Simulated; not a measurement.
The numbers below are computed, except where a source is named.
Ge+, 31 electrons, occupied as [Ar] 3d10 4s1.5 4p1 5s0.5 (fractional occupations, a model configuration). Code: a radial shooting solver on a logarithmic mesh with Libxc functionals. Model: scalar-relativistic Kohn-Sham, LDA (Slater exchange, Perdew-Zunger correlation), spin-polarised, spherical densities, finite nucleus; open shells are filled with parallel spins first; Fermi nuclear charge, rms radius 4.0742 fm.

Normalised radial functions P(r) = r R(r), r in bohr:

r           4s up    4p up  5s down
0.005921   0.0692   0.0034   0.0265
0.007961   0.0860   0.0058   0.0329
0.0107     0.1040   0.0098   0.0398
0.01439    0.1211   0.0165   0.0463
0.01935    0.1331   0.0272   0.0509
0.02601    0.1338   0.0437   0.0512
0.03497    0.1145   0.0677   0.0438
0.04702    0.0666   0.0999   0.0255
0.06321   -0.0135   0.1374  -0.0052
0.08499   -0.1153   0.1708  -0.0442
0.1143    -0.2053   0.1815  -0.0785
0.1536    -0.2271   0.1443  -0.0867
0.2065    -0.1284   0.0409  -0.0485
0.2777     0.0857  -0.1151   0.0338
0.3734     0.3083  -0.2598   0.1183
0.502      0.3677  -0.2975   0.1378
0.6749     0.1612  -0.1666   0.0527
0.9001    -0.2266   0.0988  -0.0995
1.21      -0.6159   0.4143  -0.2341
1.627     -0.7954   0.6452  -0.2424
2.188     -0.6943   0.6920  -0.0769
2.941     -0.4215   0.5449   0.2016
3.954     -0.1703   0.3093   0.4373
5.316     -0.0421   0.1196   0.4866
7.148     -0.0055   0.0279   0.3407
9.61      -0.0003   0.0033   0.1432
12.92     0.0000   0.0002   0.0322
17.37     0.0000   0.0000   0.0033

4s up: eigenvalue -23.066 eV, 3 radial nodes at r = 0.0606, 0.250, 0.768 bohr, <r> = 1.98 bohr, 90 % of the charge inside 2.94 bohr. 4p up: eigenvalue -13.995 eV, 2 radial nodes at r = 0.225, 0.818 bohr, <r> = 2.43 bohr, 90 % of the charge inside 3.68 bohr. 5s down (empty): eigenvalue -5.305 eV, 4 radial nodes at r = 0.0605, 0.249, 0.751, 2.39 bohr, <r> = 5.42 bohr, 90 % of the charge inside 7.84 bohr.

Timing: the run behind this took 0.25 s of wall time on one thread (processor not recorded).
